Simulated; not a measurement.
Input (CCSD(T)/6-31G*):

Input:
```yaml
crystal:
  periodic: [false, false, false]
  atoms:
    - {symbol: O, position_ang: [-1.61668830, 0.89696804, 0.03358388]}
    - {symbol: S, position_ang: [-1.00744960, -0.44291150, 0.01744965]}
    - {symbol: S, position_ang: [1.00465473, -0.44908648, -0.02049389]}
    - {symbol: O, position_ang: [1.62227805, 0.88702792, -0.02749539]}
basis:
  gaussian:
    orbitals: 6-31G*
magnetization: {spin_polarized: false}
correlation: {method: ccsd_t, electrons: outside_noble_gas}
```

End of the output:

```
integrals: 0.04 GiB planned
590 factors; integrals over basis functions are off by at most 9.4e-4 eV
mean field: 0.19 GiB planned
mean field evaluation 1: about -25696.6654 eV, gradient 5.3e1 eV
mean field evaluation 2: about -25697.3106 eV, gradient 5.4e1 eV
mean field evaluation 4: about -25703.1502 eV, gradient 4.2e0 eV
mean field evaluation 8: about -25703.2560 eV, gradient 2.9e-1 eV
mean field evaluation 16: about -25703.2564 eV, gradient 3.4e-6 eV
mean field evaluation 32: about -25698.2658 eV, gradient 2.3e-1 eV
mean field -25703.25644072 eV, -944.5772519034 hartree, gradient 3.4e-6 eV, S^2 0.000000; 0 other end points of the search recorded, 0 dependent functions left out; unrestricted orbitals would lower it
unrestricted determinant -25704.54396719 eV, -944.6245676285 hartree, S^2 0.9260
12 core orbitals not correlated
reference -25703.25644072 eV, -944.5772519034 hartree; 12, 12 occupied and 44, 44 virtual orbitals, 590 factors
second order -18.26693535 eV of doubles, -0.00000000 eV of singles
coupled cluster: 0.11 GiB planned
cycle   1  -17.00088640 eV  change     1.3e0 eV  update   2.1e-1
cycle   2  -17.84870246 eV  change   -8.5e-1 eV  update   1.3e-1
cycle   3  -18.10749572 eV  change   -2.6e-1 eV  update   3.5e-2
cycle   4  -18.09208304 eV  change    1.5e-2 eV  update   1.2e-2
cycle   5  -18.08867783 eV  change    3.4e-3 eV  update   4.6e-3
cycle   6  -18.09001374 eV  change   -1.3e-3 eV  update   1.5e-3
cycle   7  -18.08893391 eV  change    1.1e-3 eV  update   6.1e-4
cycle   8  -18.08860033 eV  change    3.3e-4 eV  update   2.7e-4
cycle   9  -18.08877999 eV  change   -1.8e-4 eV  update   9.5e-5
cycle  10  -18.08881845 eV  change   -3.8e-5 eV  update   4.0e-5
cycle  11  -18.08878963 eV  change    2.9e-5 eV  update   1.4e-5
coupled cluster: 0.11 GiB planned
perturbative correction -0.98481884 eV, -0.0361914247 hartree
Total energy: -25722.33004918 eV, -945.2781940858 hartree
```
